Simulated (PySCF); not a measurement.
Compound: Ta(C5H4Me)2(SH)2, C12H16S2Ta (doublet state).
Bonds: Ta1–C2, Ta1–C4, Ta1–C5, Ta1–C6, Ta1–C7, Ta1–C15, Ta1–C17, Ta1–C18, Ta1–C19, Ta1–C20, Ta1–S28, Ta1–S30, C2–C3, C2–C4, C2–C7, C4–C5, C5–C6, C6–C7, C15–C16, C15–C17, C15–C20, C17–C18, C18–C19, C19–C20. Hydrogens: H8, H9, H10 on C3; H11 on C4; H12 on C5; H13 on C6; H14 on C7; H21, H22, H23 on C16; H24 on C17; H25 on C18; H26 on C19; H27 on C20; H29 on S28; H31 on S30.

Method: PBE0-D3(BJ)/def2-SVP geometry optimisation, gas phase, def2 core potentials past Kr (PySCF 2.14.0); unrestricted, density fitting, grid level 1; the optimiser is geomeTRIC in internal coordinates, started from a GFN1-xTB structure with every atom displaced at random (about 0.03 Å).

Step 1: E = -35893.0541 eV
```
atom  x, y, z in Å  |  force x, y, z in eV/Å
Ta1     0.2093   -0.3285   -0.1145    0.236   0.512  -0.242
C2      0.4840   -0.2636    2.2994    0.792  -0.169   0.198
C3      1.7920   -0.4057    2.9994    0.348   0.230   0.228
C4     -0.1506    0.9417    1.8964   -1.456   0.162   0.138
C5     -1.4591    0.6125    1.4076    0.940   0.409   0.492
C6     -1.5846   -0.7840    1.4522    0.142  -0.461   0.032
C7     -0.3736   -1.3436    1.9709   -1.134   0.142  -0.018
H8      2.3516   -1.2932    2.6745   -0.153  -0.081  -0.146
H9      1.6488   -0.4802    4.0911   -0.159  -0.039  -0.030
H10     2.4514    0.4566    2.8300   -0.106   0.061  -0.153
H11     0.1164    1.9790    2.0917    0.562  -0.115  -0.134
H12    -2.2158    1.3498    1.1402    0.042  -0.122  -0.234
H13    -2.4811   -1.3247    1.1675   -0.029  -0.251  -0.131
H14    -0.2342   -2.4016    2.1854    0.253   0.050  -0.077
C15    -0.7479    0.9421   -1.9746   -0.188   1.067   0.317
C16    -0.9300    2.4374   -1.9444    0.169  -0.691  -0.473
C17     0.3850    0.2416   -2.4715   -0.128  -0.608  -0.370
C18     0.1095   -1.1471   -2.4142    0.137   0.295  -0.225
C19    -1.1473   -1.3300   -1.8141   -0.887   0.565   0.102
C20    -1.7021   -0.0123   -1.5742    0.430  -1.315   0.047
H21    -1.7302    2.7161   -1.2493    0.082   0.157   0.111
H22    -1.2215    2.7685   -2.9561   -0.035   0.102   0.070
H23     0.0248    2.9170   -1.6962   -0.039   0.144   0.217
H24     1.2741    0.6782   -2.9174    0.062   0.100   0.171
H25     0.7756   -1.9253   -2.7501    0.240  -0.247  -0.026
H26    -1.7079   -2.2555   -1.6765    0.257  -0.066   0.049
H27    -2.7005    0.1483   -1.1729    0.051   0.236   0.036
S28     2.1018    1.3485   -0.0540   -0.275  -0.184  -0.042
H29     2.9086    0.8528   -1.0178    0.016  -0.059   0.030
S30     2.1056   -1.9531   -0.1307   -0.105   0.060   0.065
H31     1.4865   -3.1525   -0.2843   -0.062   0.116  -0.002
```

Step 2: E = -35893.2051 eV
```
atom  x, y, z in Å  |  force x, y, z in eV/Å
Ta1     0.2057   -0.3247   -0.1161    0.064   0.340  -0.179
C2      0.4824   -0.2548    2.3073    0.197  -0.207  -0.098
C3      1.7994   -0.3851    2.9910    0.005   0.121  -0.087
C4     -0.1698    0.9467    1.9008   -0.440   0.160   0.416
C5     -1.4485    0.6104    1.4071   -0.116   0.183   0.021
C6     -1.5895   -0.7956    1.4448    0.130   0.001  -0.014
C7     -0.3909   -1.3359    1.9773   -0.340  -0.028   0.236
H8      2.3266   -1.2799    2.6362    0.031  -0.050  -0.040
H9      1.6522   -0.4673    4.0767   -0.022  -0.009   0.124
H10     2.4364    0.4858    2.7875   -0.005  -0.002  -0.031
H11     0.1346    1.9827    2.0659    0.357  -0.212  -0.120
H12    -2.1972    1.3412    1.1021    0.018  -0.098  -0.164
H13    -2.4707   -1.3541    1.1367    0.019  -0.084  -0.066
H14    -0.2300   -2.3944    2.1802    0.199   0.071  -0.061
C15    -0.7474    0.9473   -1.9696    0.032  -0.007   0.186
C16    -0.9166    2.4259   -1.9259    0.070   0.021  -0.112
C17     0.3797    0.2331   -2.4796    0.008  -0.222  -0.364
C18     0.1131   -1.1539   -2.4272    0.000   0.130  -0.028
C19    -1.1481   -1.3334   -1.8148   -0.313  -0.011  -0.119
C20    -1.6871   -0.0319   -1.5687   -0.175  -0.402   0.189
H21    -1.6978    2.7163   -1.2104    0.027   0.040   0.033
H22    -1.2140    2.8054   -2.9176    0.003   0.018   0.009
H23     0.0326    2.9054   -1.6453   -0.023   0.035   0.059
H24     1.2780    0.6769   -2.9053   -0.019   0.040   0.138
H25     0.7896   -1.9369   -2.7536    0.058  -0.045   0.030
H26    -1.6894   -2.2703   -1.6622    0.212   0.042   0.026
H27    -2.6837    0.1399   -1.1554    0.160   0.142  -0.034
S28     2.0680    1.3326   -0.0639   -0.058   0.037  -0.004
H29     2.8778    0.8198   -1.0143    0.063  -0.054   0.013
S30     2.1000   -1.9436   -0.1179   -0.105   0.057   0.052
H31     1.4431   -3.1183   -0.2722   -0.035  -0.006  -0.011
```

**Question.** Estimate the geometry and energy of step 3. (The exact step hangs on the optimiser's Hessian estimate; all steps are aligned on step 2, rigid shifts and turns removed.)

**Answer.** E = -35893.2644 eV, largest force 0.306 eV/Å
```
atom  x, y, z in Å  |  force x, y, z in eV/Å
Ta1     0.1968   -0.3218   -0.1173    0.019   0.281  -0.118
C2      0.4764   -0.2522    2.3101   -0.157  -0.109  -0.163
C3      1.8052   -0.3681    2.9747   -0.150   0.004  -0.061
C4     -0.1914    0.9469    1.9108   -0.111   0.072   0.263
C5     -1.4608    0.6115    1.3962   -0.073  -0.053   0.004
C6     -1.5933   -0.8024    1.4362    0.041   0.108  -0.036
C7     -0.4038   -1.3331    1.9869    0.014  -0.025   0.213
H8      2.3253   -1.2618    2.6012    0.051   0.015   0.033
H9      1.6713   -0.4529    4.0653    0.050   0.016   0.006
H10     2.4220    0.5103    2.7457    0.047  -0.011   0.031
H11     0.1615    1.9703    2.0432    0.181  -0.102  -0.065
H12    -2.2014    1.3284    1.0438    0.015  -0.053  -0.057
H13    -2.4564   -1.3776    1.1043    0.012  -0.010  -0.017
H14    -0.2132   -2.3888    2.1746    0.094   0.031  -0.041
C15    -0.7507    0.9428   -1.9606    0.112  -0.277   0.055
C16    -0.9015    2.4221   -1.9055   -0.004   0.186   0.094
C17     0.3702    0.2252   -2.4904    0.001   0.036  -0.187
C18     0.1097   -1.1586   -2.4364   -0.085   0.005   0.074
C19    -1.1539   -1.3409   -1.8201    0.028  -0.159  -0.151
C20    -1.6874   -0.0483   -1.5604   -0.244   0.087   0.134
H21    -1.6669    2.7244   -1.1754   -0.019  -0.038  -0.022
H22    -1.1994    2.8321   -2.8843    0.015  -0.034  -0.019
H23     0.0472    2.8938   -1.6055    0.009  -0.044  -0.038
H24     1.2747    0.6772   -2.8928   -0.015   0.021   0.068
H25     0.7938   -1.9429   -2.7500   -0.002   0.007   0.016
H26    -1.6689   -2.2872   -1.6539    0.088   0.005   0.023
H27    -2.6750    0.1386   -1.1358    0.090   0.058  -0.041
S28     2.0497    1.3334   -0.0658    0.032   0.073  -0.033
H29     2.8779    0.8057   -0.9943    0.035  -0.035   0.043
S30     2.0812   -1.9382   -0.0976   -0.079  -0.025  -0.001
H31     1.3995   -3.0985   -0.2536    0.008  -0.029  -0.010
```

The energy changes by -0.0593 eV. The first-order estimate −F·Δx gives -0.0919 eV and the mean of the old and new forces, exact on a quadratic surface, -0.0590 eV. The step makes an angle of 67° with the force vector and moves no atom by more than 0.060 Å.

What follows is the cost of the whole optimisation. Time: 62 min; peak memory 2.5 GiB. Hardware: an Arm Neoverse V2 with one thread, no GPU, shared host with 96 logical CPUs at a one-minute load of 52.
